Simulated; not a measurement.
Program: an electronic-structure code. Geometries: PBE0-D4/def2-TZVP. ΔE: electronic, gas phase. CBS: MP2 limit from def2 TZ/QZ plus the TZ coupled-cluster correction, frozen cores. DFT in def2-TZVPP. B3LYP here is the variant with VWN-RPA as its local correlation; programs differ in this. One conformer a species, not always the lowest.

Reaction (formal exchange of groups at the Al–C bond): `[NH2][AlH][C](=O)O[SiH3]` + `C[SiH2]Cl` → `[NH2][AlH][CH2][SiH2]Cl` + `O=CO[SiH3]`

`[NH2][AlH][C](=O)O[SiH3]`:

Cartesian coordinates in Å:
```
N 0.343 -2.450 -1.114
Al 0.274 -0.846 -1.829
C 0.000 0.664 -0.529
O -0.076 1.832 -0.830
O -0.104 0.291 0.769
Si -0.345 1.534 1.900
H 0.472 -3.317 -1.611
H 0.255 -2.619 -0.125
H 0.416 -0.597 -3.378
H -0.416 0.796 3.183
H 0.801 2.471 1.915
H -1.621 2.241 1.649
```

`C[SiH2]Cl`:

```xyz
8

C     0.493   -0.617   -0.631
Si   -0.304    0.604    0.520
Cl   -2.149   -0.103    1.110
H     1.472   -0.247   -0.949
H    -0.123   -0.771   -1.519
H     0.633   -1.580   -0.136
H    -0.526    1.912   -0.143
H     0.504    0.803    1.748
```

`[NH2][AlH][CH2][SiH2]Cl`:

Z-matrix (Å, degrees):
```
C
Al 1 1.959
Si 1 1.843 2 116.7
H 1 1.098 2 108.4 3 122.3
H 1 1.098 2 108.6 3 -122.3
N 2 1.762 1 119.5 3 38.0
H 2 1.584 1 121.9 3 -141.8
Cl 3 2.073 1 109.7 2 -62.2
H 3 1.485 1 114.0 2 179.8
H 3 1.485 1 111.7 2 56.0
H 6 1.008 2 124.3 1 -0.3
H 6 1.007 2 125.0 1 179.8
```

`O=CO[SiH3]`:

```xyz
8

O     0.979    1.558    0.277
C     0.359    0.935    1.091
O    -0.322   -0.176    0.824
Si   -0.308   -0.743   -0.777
H     0.281    1.207    2.153
H    -1.145   -1.960   -0.701
H    -0.917    0.259   -1.678
H     1.073   -1.079   -1.188
```

```tsv
level	ΔE (kJ/mol)	difference from CCSD(T)/CBS
r2SCAN-D4	-15.9	0.5
PBE0-D4	-18.6	-2.2
B3LYP-D4	-12.9	3.5
ωB97M-V	-15.6	0.8
B2PLYP	-11.4	5.0
PBE	-9.6	6.8
B3LYP	-7.6	8.8
HF/def2-TZVPP	-15.9	0.5
SCS-MP2/def2-TZVPP	-16.5	-0.1
CCSD/def2-TZVPP	-16.6	-0.2
HF/def2-QZVPP	-15.9	0.5
MP2/def2-QZVPP	-19.8	-3.4
SCS-MP2/def2-QZVPP	-16.7	-0.3
HF/CBS(def2)	-15.9	0.5
MP2/CBS(def2)	-20.0	-3.6
CCSD/CBS(def2)	-17.1	-0.7
CCSD(T)/CBS	-16.4	0
```

Largest T1 diagnostic among the species: 0.016.

The D4 term adds −5.3 kJ/mol with B3LYP and −2.9 kJ/mol with PBE0; it sums over pairs of atoms, weighted by their polarisabilities, and B3LYP, whose exchange is more repulsive, gets the larger term. From PBE to PBE0 (25 % exact exchange), in def2-TZVPP and without D4, ΔE moves by −6.1 kJ/mol.

CCSD(T)/CBS has its own doubt, a few kJ/mol and more with outer-core shells, so smaller differences from it don't rank the levels.

Wall times of runs on species here (8 to 12 atoms): PBE0-D4/def2-TZVPP single point (4 runs), 2.3 to 4.6 s each on 2 to 4 threads; B3LYP-D4/def2-TZVPP single point (4 runs), 2.8 to 7.5 s each on 2 to 4 threads; B97M-V/def2-TZVPP single point (2 runs), 8.5 to 9.5 s each on 2 threads; MP2/def2-QZVPP single point (4 runs), 14 to 34 s each on 2 to 4 threads; PBE0-D4/def2-TZVP relaxation (4 runs), 17 to 61 s each on 2 to 4 threads; CCSD(T)/def2-TZVPP single point (4 runs), 33 s to 6.2 min each on 2 to 4 threads. They ran on various Arm Neoverse and Intel Xeon processors (where recorded). Some hosts were shared, so the times are rough. The program was a development build.
